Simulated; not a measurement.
Series: Lindqvist polyoxometalates. Isolated molecules, 0 K electronic values unless said otherwise. Each species was relaxed from one start; no search for lower structures was made at this level. Multiplicities of some members were assumed. In the def2 sets, heavy atoms carry core potentials.

Calculation: the program with PBE0-D3(BJ)/def2-SVP // PBE-D3(BJ)/def2-SVP.

```json
[
 {"species": "[W6O19]2-", "HOMO (eV)": "-2.64"},
 {"species": "[ReW5O19]-", "HOMO (eV)": "-6.46"},
 {"species": "[(CH3O)NbW5O18]2-", "HOMO (eV)": "-2.31"},
 {"species": "[(CH3O)TaW5O18]2-", "HOMO (eV)": "-2.29"}
]
```
